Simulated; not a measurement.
Cm4+, 92 electrons, occupied as [Hg] 5f(up 3.5, down 3.5) 6p(up 2.5, down 2.5) (fractional occupations, a model configuration). Calculated with a radial shooting solver on a logarithmic mesh with Libxc functionals: scalar-relativistic Kohn-Sham, PBE, spin-polarised, spherical densities, finite nucleus; Fermi nuclear charge, rms radius 5.8153 fm.

Unscreened Slater integrals over Kohn-Sham orbitals (hartree). They are taken over the spin-up orbitals.

\begin{tabular}{lr}
integral & value \\ \hline
F0(5f,5f) & 0.77790 \\
F2(5f,5f) & 0.38832 \\
F4(5f,5f) & 0.25369 \\
F6(5f,5f) & 0.18623 \\
F0(5f,6p) & 0.62561 \\
F2(5f,6p) & 0.28100 \\
G2(5f,6p) & 0.18437 \\
G4(5f,6p) & 0.13711 \\
F0(5f,6s) & 0.71289 \\
G3(5f,6s) & 0.22631 \\
F0(6p,6p) & 0.55657 \\
F2(6p,6p) & 0.30656 \\
F0(6p,6s) & 0.60469 \\
G1(6p,6s) & 0.37774 \\
F0(6s,6s) & 0.67552 \\
\end{tabular}

Derived for the open shells (J is the average intra-shell exchange parameter used in DFT+U). 5f: F4/F2 = 0.653, F6/F2 = 0.480, J = (286 F2 + 195 F4 + 250 F6)/6435 = 0.03218 hartree. 6p: J = F2/5 = 0.06131 hartree.

Timing: the calculation behind this needed 0.32 s on one thread (processor not recorded).
